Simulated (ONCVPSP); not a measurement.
**Building the ONCV potential for No (PBE, fully relativistic).**

* Element: nobelium (No)
* Generator: ONCVPSP 4.0.1
* Type: optimised norm-conserving Vanderbilt (ONCV)
* Functional: PBE
* Relativity: fully relativistic
* Frozen core: [Xe] 4f14 5d10
* Valence charge: 24
* Reference configuration: 5f14 6s2 6p6 7s1 (charge +1)
* Partial waves: 6s+7s: rc 2.25 bohr, ncon 5, nbas 10, qcut 5.2 1/bohr, 2 projectors; 6p: rc 2.25 bohr, ncon 5, nbas 9, qcut 7.7 1/bohr, 3 projectors, debl 2.8 Ha; d scattering state at 0.03 Ha: rc 2.05 bohr, ncon 4, nbas 8, qcut 4.7 1/bohr, 2 projectors, debl 1.5 Ha; 5f: rc 0.90 bohr, ncon 4, nbas 7, qcut 10.9 1/bohr, 2 projectors, debl 3.6 Ha
* Local potential: polynomial inside 0.85 bohr (lpopt 2, dvloc0 2 Ha)
* Core correction: Teter function, fcfact 4.25, rcfact 1.4

Open shells are filled in proportion to 2j + 1.

In the d channel the program set the typed energies aside and used 0.050, 1.550 Ha (j = l + 1/2; the other j can differ).

All-electron outer shells of the reference configuration (PBE, scalar-relativistic, ld1.x):

| shell | level (eV) | outermost node (bohr) | outermost maximum (bohr) |
| --- | --- | --- | --- |
| 6s | -71.07 | 0.64 | 1.09 |
| 6p | -32.65 | 0.73 | 1.35 |
| 5f | -12.80 | 0.36 | 0.79 |
| 7s | -9.79 | 1.44 | 2.93 |

Results:

| Item | Value |
| --- | --- |
| Cutoffs needed | 235 Ha and 269 Ha (the cutoffs (Ha) at which the residual kinetic energy of the hardest occupied pseudo-wave falls to 1 and 0.1 mHa per electron) |
| Ghost test | ghosts flagged at negative energy: s at -83.7 eV; GHOST(+) flagged for d5/2 at 124.0 eV, d3/2 at 134.5 eV, p3/2 at 172.2 eV, p1/2 at 282.1 eV; a true bound ghost makes a file unfit for plane-wave use |
| Largest excitation error | -32 meV (all-electron minus pseudo) for 5f13 6s2 6p6 7s0, out of 4 test configurations |
| rms error of d²Exc/dni dnj | 5.98 mHa without and 3.01 mHa with the model core |

Generation and tests took about 10 s on one core of a shared server CPU.
